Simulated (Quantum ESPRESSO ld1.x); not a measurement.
The numbers below are computed, except where a source is named.
Np21+, configuration [Xe] 4f14 5d4. Code: ld1.x of Quantum ESPRESSO 7.5. Model: scalar-relativistic Kohn-Sham, relativistic LDA (MacDonald-Vosko exchange, VWN5 correlation), spin-unpolarised, spherical densities, point nucleus.

Normalised radial functions P(r) = r R(r), r in bohr:

| r | 4f | 5s |
|---|---|---|
| 0.001792 | 0.0000 | 0.2250 |
| 0.002673 | 0.0000 | 0.2701 |
| 0.003987 | 0.0000 | 0.3039 |
| 0.005949 | 0.0001 | 0.3050 |
| 0.008874 | 0.0003 | 0.2410 |
| 0.01324 | 0.0011 | 0.0790 |
| 0.01975 | 0.0045 | -0.1782 |
| 0.02946 | 0.0175 | -0.4227 |
| 0.04395 | 0.0620 | -0.4037 |
| 0.06557 | 0.1943 | 0.0751 |
| 0.09782 | 0.5131 | 0.6267 |
| 0.1459 | 1.0738 | 0.2755 |
| 0.2177 | 1.6564 | -0.7884 |
| 0.3248 | 1.7342 | -0.4728 |
| 0.4845 | 1.1262 | 1.1699 |
| 0.7228 | 0.3922 | 1.3794 |
| 1.078 | 0.0562 | 0.4171 |
| 1.609 | 0.0021 | 0.0291 |
| 2.4 | 0.0000 | 0.0003 |

4f: eigenvalue -853.44 eV, 0 radial nodes, <r> = 0.343 bohr, 90 % of the charge inside 0.528 bohr. 5s: eigenvalue -756.70 eV, 4 radial nodes at r = 0.0152, 0.0626, 0.162, 0.366 bohr, <r> = 0.631 bohr, 90 % of the charge inside 0.884 bohr.

Timing: the calculation behind this needed 1.2 s of wall time on one thread (processor not recorded).
